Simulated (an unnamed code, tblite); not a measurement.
Removing and adding an electron: Rh(CCH)(CO)4 (C₆HO₄Rh). Charge 0, multiplicity 1. Geometry: r2SCAN-D4/def2-SVP. The unnamed code, gas phase; energy differences of separate SCF runs; the oxidised species was run as a doublet alone; the reduced species was run as a doublet alone.

```xyz
12

Rh   -0.340   -0.028   -0.416
C     0.934    0.077    1.143
C     1.705    0.141    2.088
H     2.384    0.197    2.919
C    -1.558   -0.128   -1.908
O    -2.279   -0.188   -2.792
C    -0.614   -1.863    0.197
O    -0.709   -2.917    0.630
C     1.249    0.386   -1.477
O     2.230    0.629   -2.010
C    -1.266    1.425    0.507
O    -1.737    2.268    1.118
```

In the def2 sets Rh takes a core potential; there is no spin–orbit coupling. The xTB rows come from tblite. HOMO above LUMO, or a gap near zero within one spin, warns that the state may not be the lowest or that an electron is smeared out.

```json
{"level": "GFN1-xTB", "−HOMO (eV)": "12.47", "vertical IE (eV)": "15.17", "−LUMO (eV)": "9.24", "vertical EA (eV)": "6.61", "HOMO–LUMO gap (eV)": "3.23", "IE − EA (eV)": "8.56", "remarks": "–"}
{"level": "PBE-D4/def2-TZVP", "−HOMO (eV)": "6.10", "vertical IE (eV)": "8.76", "−LUMO (eV)": "2.54", "vertical EA (eV)": "–", "HOMO–LUMO gap (eV)": "3.56", "IE − EA (eV)": "–", "remarks": "gap within one spin near zero (+1 doublet)"}
{"level": "PBE-D4/def2-TZVPD", "−HOMO (eV)": "6.13", "vertical IE (eV)": "–", "−LUMO (eV)": "2.58", "vertical EA (eV)": "0.20", "HOMO–LUMO gap (eV)": "3.55", "IE − EA (eV)": "–", "remarks": "HOMO above zero (-1 doublet), gap within one spin near zero (-1 doublet)"}
```

(1) Estimate the rows for GFN2-xTB, r2SCAN-D4/def2-TZVP, PBE0-D4/def2-TZVP.

Answers

(1) 
```
              level  −HOMO (eV)  vertical IE (eV)  −LUMO (eV)  vertical EA (eV)  HOMO–LUMO gap (eV)  IE − EA (eV)
           GFN2-xTB       10.79             13.46        8.10              5.52                2.69          7.93
r2SCAN-D4/def2-TZVP        6.32              8.83        2.40                 –                3.92             –
  PBE0-D4/def2-TZVP        7.22              8.93        1.43                 –                5.79             –
```

   A HOMO above zero means that the electron is unbound at that level or that self-interaction error raises the level; the energy of removing that electron tells which. Raw xTB energy differences between charge states are shifted by several eV; the methods need an empirical correction for them.

Wall times with 12 atoms in the input: PBE-D4/def2-TZVP single point in the unnamed code (2 runs), 12 to 68 s each on 4 threads; PBE-D4/def2-TZVPD single point in the unnamed code (2 runs), 17 s to 2.2 min each on 4 threads; r2SCAN-D4/def2-TZVP single point in the unnamed code (2 runs), 18 s to 2.8 min each on 4 threads; PBE0-D4/def2-TZVP single point in the unnamed code (2 runs), 19 s to 4.8 min each on 4 threads. They ran on Arm Neoverse N1. The hosts were shared, so the times are rough. The unnamed code was a development build.
